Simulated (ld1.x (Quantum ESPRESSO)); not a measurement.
## Pseudopotential generation for protactinium: RRKJ, PBEsol, scalar-relativistic.

The input file (ld1.x (Quantum ESPRESSO) 7.5):

```
&input
   title='Pa', zed=91., rel=1, dft='PBESOL', iswitch=3,
   config='[Rn] 5f2 6d0 7s0 7p0',
   nld=4, rlderiv=3.60, eminld=-7.0, emaxld=5.0, deld=0.02
 /
 &inputp
   pseudotype=2, tm=.false., lloc=1,
   nlcc=.false.,
   file_pseudopw='Pa.UPF', file_wfcaegen='ae.wfc', file_wfcncgen='nc.wfc', file_beta='beta', file_chi='chi'
 /
4
6S  1  0   2.00   0.00  2.25  2.25  0.0
6D  3  2   0.00   0.00  3.30  3.30  0.0
5F  4  3   2.00   0.00  2.00  2.00  0.0
6P  2  1   6.00   0.00  1.80  1.80  0.0
 &test
   configts(1)='5f2 6s2 6p6 6d0 7s0 7p0'
 /
```

Command:

```bash
ld1.x < Pa.in > Pa.out
```

Output (shortened: banner, matrices, multipoles, cross overlaps and the repeated all-electron block are left out):

```
Program LD1 v.7.5
     --------------------------- All-electron run ----------------------------

     Pa
     scalar relativistic calculation

     atomic number is 91.00
     dft =PBESOL   lsd =0 sic =0 latt =0  beta=0.20 tr2=1.0E-14
     Exchange-correlation= PBESOL
                           (   1   4  10   8   0   0   0)
     mesh =1291 r(mesh) = 100.90107 a.u. xmin = -7.00 dx = 0.01250
     1 Ry =  13.60569312 eV, c = 137.03599908

     n l     nl                  e(Ry)          e(Ha)          e(eV)
     1 0     1S 1( 2.00)     -8308.3247     -4154.1623   -113040.5159
     2 0     2S 1( 2.00)     -1548.2876      -774.1438    -21065.5258
     2 1     2P 1( 6.00)     -1290.6718      -645.3359    -17560.4838
     3 0     3S 1( 2.00)      -390.6053      -195.3027     -5314.4564
     3 1     3P 1( 6.00)      -318.9316      -159.4658     -4339.2855
     4 0     4S 1( 2.00)       -99.9765       -49.9883     -1360.2501
     4 1     4P 1( 6.00)       -76.5650       -38.2825     -1041.7201
     3 2     3D 1(10.00)      -255.8829      -127.9414     -3481.4639
     5 0     5S 1( 2.00)       -23.2926       -11.6463      -316.9123
     5 1     5P 1( 6.00)       -16.1054        -8.0527      -219.1250
     4 2     4D 1(10.00)       -52.7094       -26.3547      -717.1473
     6 0     6S 1( 2.00)        -4.9959        -2.4980       -67.9727
     5 2     5D 1(10.00)        -8.4788        -4.2394      -115.3596
     4 3     4F 1(14.00)       -27.2855       -13.6427      -371.2378
     6 1     6P 1( 6.00)        -3.2560        -1.6280       -44.3001
     5 3     5F 1( 2.00)        -1.7863        -0.8931       -24.3033
     6 2     6D 1( 0.00)        -1.6075        -0.8038       -21.8715
     7 0     7S 1( 0.00)        -1.5639        -0.7819       -21.2775
     7 1     7P 1( 0.00)        -1.1433        -0.5716       -15.5554

     final scf error:  4.4E-15 reached in  30 iterations

     Etot =  -54395.763441 Ry,  -27197.881721 Ha, -740092.064574 eV

     Ekin =   63761.474034 Ry,   31880.737017 Ha,  867519.048770 eV
     Encl = -137391.011443 Ry,  -68695.505722 Ha,-1869299.939555 eV
     Eh   =   20144.666009 Ry,   10072.333004 Ha,  274082.143777 eV
     Exc  =    -910.892040 Ry,    -455.446020 Ha,  -12393.317566 eV

     normalization and overlap integrals

     s(1S/1S) =  1.000000  <r> =   0.0139  <r2> =    0.0003  r(max) =   0.0082
     s(2S/2S) =  1.000000  <r> =   0.0582  <r2> =    0.0040  r(max) =   0.0492
     s(2P/2P) =  1.000000  <r> =   0.0541  <r2> =    0.0036  r(max) =   0.0419
     s(3S/3S) =  1.000000  <r> =   0.1502  <r2> =    0.0259  r(max) =   0.1390
     s(3P/3P) =  1.000000  <r> =   0.1543  <r2> =    0.0276  r(max) =   0.1407
     s(4S/4S) =  1.000000  <r> =   0.3259  <r2> =    0.1198  r(max) =   0.3093
     s(4P/4P) =  1.000000  <r> =   0.3507  <r2> =    0.1396  r(max) =   0.3293
     s(3D/3D) =  1.000000  <r> =   0.1403  <r2> =    0.0230  r(max) =   0.1152
     s(5S/5S) =  1.000000  <r> =   0.6817  <r2> =    0.5193  r(max) =   0.6467
     s(5P/5P) =  1.000000  <r> =   0.7680  <r2> =    0.6618  r(max) =   0.7147
     s(4D/4D) =  1.000000  <r> =   0.3643  <r2> =    0.1527  r(max) =   0.3334
     s(6S/6S) =  1.000000  <r> =   1.5014  <r2> =    2.5132  r(max) =   1.3863
     s(5D/5D) =  1.000000  <r> =   0.9069  <r2> =    0.9342  r(max) =   0.8201
     s(4F/4F) =  1.000000  <r> =   0.3623  <r2> =    0.1539  r(max) =   0.2906
     s(6P/6P) =  1.000000  <r> =   1.8221  <r2> =    3.7137  r(max) =   1.6514
     s(5F/5F) =  1.000000  <r> =   1.4849  <r2> =    2.6731  r(max) =   1.1070
     s(6D/6D) =  1.000000  <r> =   2.5877  <r2> =    7.5609  r(max) =   2.2572
     s(7S/7S) =  1.000000  <r> =   3.3315  <r2> =   12.3096  r(max) =   3.1241
     s(7P/7P) =  1.000000  <r> =   4.0886  <r2> =   18.5476  r(max) =   3.8638

     ------------------------ End of All-electron run ------------------------

     --------------------- Generating NC pseudopotential ---------------------

      Generating local pot.: lloc=1, matching radius rcloc =   1.8000

      Wfc   6S  rcut= 2.257  Estimated cut-off energy=       26.50 Ry
      This function has    0 nodes for 0 < r <    2.257

      Wfc   6D  rcut= 3.284  Estimated cut-off energy=       21.94 Ry
      This function has    0 nodes for 0 < r <    3.284

      Wfc   5F  rcut= 1.992  Estimated cut-off energy=       74.91 Ry
      This function has    0 nodes for 0 < r <    1.992

     ------------------- End of pseudopotential generation -------------------

     Computing logarithmic derivative in   3.60712
     Message from routine run_pseudo:
     Warning: convergence not achieved

       Warning: n=3, l=1 expected 1 nodes, found 0
       Setting wfc to zero for this iteration
       (This warning will only be printed once per wavefunction)

     Computing logarithmic derivative in   3.60712
     Computing the partial wave expansion
     R is outside the sphere for l=    0 j= 0.00
       no projector for channel:   1
     R is outside the sphere for l=    2 j= 0.00
     R is outside the sphere for l=    3 j= 0.00

     ---------------------- Testing the pseudopotential ----------------------

     Pa
     scalar relativistic calculation

     atomic number is 91.00   valence charge is 13.00
     dft =PBESOL   lsd =0 sic =0 latt =0  beta=0.20 tr2=1.0E-14
     mesh =1291 r(mesh) = 100.90107 xmin = -7.00 dx = 0.01250

     n l     nl             e AE (Ry)        e PS (Ry)    De AE-PS (Ry)
     4 3     5F   1( 2.00)       -1.78626       -1.78626        0.00000
     1 0     6S   1( 2.00)       -4.99590       -4.99590       -0.00000
     2 1     6P   1( 6.00)       -3.25599       -3.25601        0.00001
     3 2     6D   1( 0.00)       -1.60753       -1.60753        0.00000
     2 0     7S   1( 0.00)       -1.56387       -1.59264        0.02877  !
     3 1     7P   1( 0.00)       -1.14330       -1.14330        0.00000

     eps = 3.6E-12  iter =201

     Etot =  -54395.763441 Ry,  -27197.881721 Ha, -740092.064574 eV
     Etotps =   -82.939382 Ry,     -41.469691 Ha,   -1128.447774 eV

     Ekin =      31.189458 Ry,      15.594729 Ha,     424.354195 eV
     Encl =    -144.020270 Ry,     -72.010135 Ha,   -1959.495603 eV
     Ehrt =      52.608356 Ry,      26.304178 Ha,     715.773141 eV
     Ecxc =      -9.137366 Ry,      -4.568683 Ha,    -124.320198 eV
     Epseu=     -13.579559 Ry,      -6.789779 Ha,    -184.759309 eV

     ---------------------- End of pseudopotential test ----------------------
```

Generation and configuration tests took about 4.3 s on one core of a shared server CPU.
